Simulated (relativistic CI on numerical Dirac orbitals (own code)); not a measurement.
Ac: q coefficients and field-shift factors

Method of calculation: Dirac-Coulomb-Breit CI, separate exchange-only KLI orbitals for each configuration, valence Slater integrals scaled by 0.85, P86 correlation energy added to each configuration, derivatives by finite differences, QED left out (own radial code, finite nucleus).

CI space (outside the closed core [Rn]): 6d 7s2, 6d2 7s, 6d 7s 7p, 6d2 7p, 7s2 7p, 6d3, 6d 7p2, 6d 7s 7d. Levels of other configurations are missing.

With x = (α/α₀)² − 1 an excitation energy changes as ω = ω₀ + qx; K = 2q/ω₀ is the relative enhancement. Terms are leading LS components, so labels can repeat. The field-shift factor is F = δν/δ⟨r²⟩ for the transition from the lowest level.

Lowest level 6d 7s2 2D_3/2.

```csv
Level,ω₀ (cm⁻¹),q (cm⁻¹),K,F (GHz/fm²)
6d 7s2 2D_5/2,1467.4,161.7,0.22,2.62
7s2 7p 2P°_1/2,5318.8,-16040,-6.03,16.3
6d2 7s 4F_3/2,9092.8,16830,3.7,-42
6d2 7s 4F_5/2,9459.5,16750,3.54,-41.3
6d2 7s 4F_7/2,9999.4,16660,3.33,-40.2
7s2 7p 2P°_3/2,10206.3,-9093,-1.78,12.9
6d2 7s 4F_9/2,10719.9,16600,3.1,-38.7
6d 7s 7p 4F°_3/2,11548.7,2720,0.471,-32.7
6d 7s 7p 4F°_5/2,12844.8,4232,0.659,-33.5
6d2 7s 4P_1/2,14113.4,16160,2.29,-40
6d2 7s 4P_3/2,14305.5,16020,2.24,-39.4
6d2 7s 4P_5/2,14532.5,16010,2.2,-39.4
6d 7s 7p 4F°_7/2,15031.3,6121,0.814,-32.2
```

For a near-neutral ion this model can misplace configurations by up to about 10,000 cm⁻¹ (more where the count of f electrons changes) and terms by 10 to 25 % of their spread. Rates follow the energies as ν³ (E1, M1) or ν⁵ (E2), so they and the lifetimes can be off by large factors. The fine structure of a lone outer electron comes out too small, for d and f at times inverted, and misplaced configurations move strength between like terms.
